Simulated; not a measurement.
CH2NO, SMILES `[NH+]C=O` (charge 1, multiplicity 3).

Cartesian coordinates (Å):
```xyz
5

N      0.8139    -0.1460    -0.4290
C     -0.4032     0.1102    -0.0125
O     -0.9905     1.1942    -0.0939
H      1.6055    -0.4185     0.1664
H     -1.0256    -0.7399     0.3689
```
Charge +1, spin multiplicity 3.

Frozen-core energies in 6-31g from the program at a geometry from PBE0-D3(BJ)/def2-TZVP; the HF reference has <S^2> = 2.04 and the T1 diagnostic is 0.046.

```tsv
level	energy (Ha)
HF	-167.85885
MP2	-168.10886
CCSD	-168.13900
CCSD(T)	-168.14834
```

Question: Estimate the energies of CCSDT and CCSDT(Q), and give each level's difference from CCSDT(Q).

Answer: 
```csv
level,energy (Ha),difference from CCSDT(Q) (mHa)
MP2,-168.10886,42.06
CCSD,-168.13900,11.91
CCSD(T),-168.14834,2.57
CCSDT,-168.14975,1.17
CCSDT(Q),-168.15091,0.00
```
